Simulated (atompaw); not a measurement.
## Scattering properties, PAW (atompaw) potential for Fe

- Element: iron (Fe)
- Generator: atompaw 4.2.0.5
- Type: PAW
- Functional: PBE
- Relativity: scalar-relativistic
- Frozen core: [Ne]
- Valence charge: 16
- Reference configuration: 3s2 3p6 3d6 4s0 4p0 (charge +2)
- Partial waves: 3s (bound): rc 1.45 bohr; 4s (bound, empty): rc 1.55 bohr; 3p (bound): rc 1.40 bohr; 4p (bound, empty): rc 1.55 bohr; 3d (bound): rc 1.05 bohr; 3d channel at 1 Ry: rc 1.05 bohr
- Local potential: vpsmatchnc scheme with l = 3 at 0 Ry, radius 1.55 bohr
- Core correction: smooth core density matched at 1.35 bohr
- Augmentation charge: sinc compensation charge, radius 1.30 bohr; PAW radius 1.55 bohr; waves and projectors: custom polynom gramschmidtortho

The phase is arctan(r·u′/u) with u = r·R(r), unwrapped; energies in Ry, scanned from -10 to 5 Ry. A pole is an energy at which the radial function vanishes at the test radius. The pseudo phase is shifted by a multiple of π to meet the all-electron one at the reference energy, and phase errors are pseudo minus all-electron; the curves can meet again beyond the range given. Levels narrower than the energy grid can be missing from the lists of poles.

Problem. For each channel, where are the poles, and over which energies does the pseudopotential scatter like the atom?

Solution.

```csv
channel,radius (bohr),reference energy (Ry),"poles, all-electron","poles, pseudo",unbroken range about the reference energy with phases within 0.05 rad,phase error 1 Ry above the reference energy (rad)
s,1.56,-1.48,-7.78,-7.78,the whole range,-0.000
p,1.56,-1.05,-5.09,-5.09,below 2.2,-0.001
d,1.56,-1.89,-0.78,-0.78,the whole range,+0.000
```

Phases in the s channel:

| E (Ry) | all-electron | pseudo |
| --- | --- | --- |
| -10.00 | 1.205 | 1.204 |
| -9.76 | 1.169 | 1.169 |
| -9.52 | 1.116 | 1.115 |
| -9.28 | 1.028 | 1.027 |
| -9.04 | 0.854 | 0.853 |
| -8.80 | 0.405 | 0.403 |
| -8.56 | -0.607 | -0.607 |
| -8.32 | -1.222 | -1.222 |
| -8.08 | -1.446 | -1.446 |
| -7.84 | -1.552 | -1.552 |
| -7.60 | -1.614 | -1.614 |
| -7.36 | -1.655 | -1.655 |
| -7.12 | -1.685 | -1.685 |
| -6.88 | -1.709 | -1.709 |
| -6.64 | -1.728 | -1.728 |
| -6.40 | -1.745 | -1.745 |
| -6.16 | -1.760 | -1.760 |
| -5.92 | -1.773 | -1.773 |
| -5.68 | -1.786 | -1.786 |
| -5.44 | -1.798 | -1.798 |
| -5.20 | -1.810 | -1.810 |
| -4.96 | -1.822 | -1.822 |
| -4.72 | -1.834 | -1.834 |
| -4.48 | -1.846 | -1.846 |
| -4.24 | -1.858 | -1.858 |
| -4.00 | -1.871 | -1.871 |
| -3.76 | -1.885 | -1.885 |
| -3.52 | -1.899 | -1.899 |
| -3.28 | -1.914 | -1.915 |
| -3.04 | -1.931 | -1.931 |
| -2.80 | -1.949 | -1.949 |
| -2.56 | -1.968 | -1.968 |
| -2.32 | -1.990 | -1.990 |
| -2.08 | -2.013 | -2.013 |
| -1.84 | -2.039 | -2.039 |
| -1.60 | -2.069 | -2.069 |
| -1.36 | -2.103 | -2.103 |
| -1.12 | -2.141 | -2.141 |
| -0.88 | -2.185 | -2.185 |
| -0.64 | -2.236 | -2.237 |
| -0.40 | -2.297 | -2.297 |
| -0.16 | -2.368 | -2.369 |
| 0.08 | -2.453 | -2.455 |
| 0.32 | -2.554 | -2.557 |
| 0.56 | -2.674 | -2.679 |
| 0.80 | -2.815 | -2.822 |
| 1.04 | -2.975 | -2.985 |
| 1.28 | -3.149 | -3.163 |
| 1.52 | -3.329 | -3.346 |
| 1.76 | -3.503 | -3.523 |
| 2.00 | -3.662 | -3.684 |
| 2.24 | -3.802 | -3.824 |
| 2.48 | -3.921 | -3.944 |
| 2.72 | -4.022 | -4.044 |
| 2.96 | -4.106 | -4.127 |
| 3.20 | -4.176 | -4.198 |
| 3.44 | -4.236 | -4.257 |
| 3.68 | -4.287 | -4.308 |
| 3.92 | -4.331 | -4.351 |
| 4.16 | -4.369 | -4.389 |
| 4.40 | -4.402 | -4.422 |
| 4.64 | -4.431 | -4.451 |
| 4.88 | -4.456 | -4.477 |

The atompaw run behind this needed 1.2 s of wall time on one thread (processor not recorded).
